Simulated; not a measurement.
The numbers below are computed, except where a source is named.
Kinetic energies: the exact non-interacting value of the Kohn-Sham orbitals and orbital-free approximations, in hartree. Species: Bi [Hg] 6p3; He+ 1s1. Level of theory: non-relativistic Kohn-Sham, exchange-only B88, spin-polarised, spherical densities, point nucleus (a radial shooting solver on a logarithmic mesh with Libxc functionals). Every spin shell is full or empty, so the densities are truly spherical. Functionals are evaluated on that one density, not self-consistently.

functional           Bi      He+
exact           20095.7  1.99513
Thomas-Fermi      19181   1.8226
von Weizsacker   7025.5   1.9951
APBEK             20107   2.0320
Perdew 92         19963   2.0447
Pearson           19931   1.9438
LKT               23250   3.2357
PG1               22554   3.0885
DePristo-Kress    20057   2.0458
Ernzerhof         20002   2.1202

Cost: of two timed runs behind this, the shorter took 0.09 s of wall time and the longer 0.45 s, on one thread of Arm Neoverse N1. The hosts were shared, so the times are rough.
